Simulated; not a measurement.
Reactions of `[SiH3]B(Cl)Cl`.

Computed with an electronic-structure code on PBE0-D4/def2-TZVP structures; ΔE is electronic, products minus reactants. CCSD(T)/CBS adds triple-zeta CCSD(T) − MP2 to the extrapolated MP2 energy (def2 sets, frozen cores). This one scheme is used for every species. DFT in def2-TZVPP. For Ga, Ge outer-core shells are correlated without core-valence functions, which leaves a few kJ/mol of doubt a bond. Scalar relativity is left out up to krypton. Each species was taken in one conformer, which may not be the lowest. Close contacts that the SMILES don't draw, and that count in the energies: S···Si 2.66 Å in `C1[SiH2]SS1`; S···Si 2.66 Å in `[SiH3][SiH]1CSS1`.

```json
{"reaction": "`[SiH3]B(Cl)Cl` + `C=C[SiH2][GeH3]` → `ClB(Cl)[SiH2][GeH3]` + `C=C[SiH3]`", "CCSD(T)/CBS(def2) (kcal/mol)": "-1.8"}
{"reaction": "`[SiH3]B(Cl)Cl` + `OCF` → `OC(F)B([SiH3])Cl` + HCl", "CCSD(T)/CBS(def2) (kcal/mol)": "24.3"}
{"reaction": "`[SiH3]B(Cl)Cl` + `CB[SiH](C)F` → `CBB([SiH3])Cl` + `C[SiH](F)Cl`", "CCSD(T)/CBS(def2) (kcal/mol)": "?"}
{"reaction": "`[SiH3]B(Cl)Cl` + `F[C](F)(F)[Ge]([Cl])([Cl])[Cl]` → `FC(F)(F)B(Cl)Cl` + `[SiH3][Ge]([Cl])([Cl])[Cl]`", "CCSD(T)/CBS(def2) (kcal/mol)": "-16.9"}
{"reaction": "`[SiH3]B(Cl)Cl` + H₂ → `ClBCl` + SiH₄", "CCSD(T)/CBS(def2) (kcal/mol)": "-8.7"}
{"reaction": "`[SiH3]B(Cl)Cl` + `[SH][GaH2]` → `[SiH3]BCl` + `[SH][GaH][Cl]`", "CCSD(T)/CBS(def2) (kcal/mol)": "-7.4"}
{"reaction": "`[SiH3]B(Cl)Cl` + `N=[C](O)[GaH2]` → `O/[C]([GaH2])=N/[SiH3]` + `ClBCl`", "CCSD(T)/CBS(def2) (kcal/mol)": "?"}
{"reaction": "`[SiH3]B(Cl)Cl` + `OCC(F)(F)F` → `FC(F)(F)COB(Cl)Cl` + SiH₄", "CCSD(T)/CBS(def2) (kcal/mol)": "-32.9"}
{"reaction": "`[SiH3]B(Cl)Cl` + `C1[SiH2]SS1` → `[SiH3][SiH]1CSS1` + `ClBCl`", "CCSD(T)/CBS(def2) (kcal/mol)": "?"}
{"reaction": "`[SiH3]B(Cl)Cl` + `CO[SiH](F)S` → `SB(Cl)Cl` + `CO[SiH](F)[SiH3]`", "CCSD(T)/CBS(def2) (kcal/mol)": "-2.5"}
```

Q: Fill in the missing values. (Best estimate.)

A: the program gave: `[SiH3]B(Cl)Cl` + `CB[SiH](C)F` → `CBB([SiH3])Cl` + `C[SiH](F)Cl`: -9.9 kcal/mol; `[SiH3]B(Cl)Cl` + `N=[C](O)[GaH2]` → `O/[C]([GaH2])=N/[SiH3]` + `ClBCl`: -18.9 kcal/mol; `[SiH3]B(Cl)Cl` + `C1[SiH2]SS1` → `[SiH3][SiH]1CSS1` + `ClBCl`: -4.9 kcal/mol.

Largest T1 diagnostic: 0.015, for `O/[C]([GaH2])=N/[SiH3]`.

Wall times of runs on species here (2 to 13 atoms): PBE0-D4/def2-TZVPP single point (28 runs), 0.05 to 13 s each on 2 to 4 threads, plus one NVIDIA H100 GPU for 3 of the runs; PBE0-D4/def2-TZVP relaxation (28 runs), 0.15 s to 2.3 min each on 2 to 4 threads, plus one NVIDIA H100 GPU for 3 of the runs; CCSD(T)/def2-TZVPP single point (28 runs), 0.1 s to 6.3 min each on 2 to 4 threads, plus one NVIDIA H100 GPU for 5 of the runs; PBE0-D4/def2-TZVP vibrational analysis (21 runs), 0.15 s to 3 min each on 2 to 4 threads, plus one NVIDIA H100 GPU for 2 of the runs. They ran on various AMD EPYC, Arm Neoverse and Intel Xeon processors (where recorded). Some hosts and some GPUs were shared, and the program was a development build.
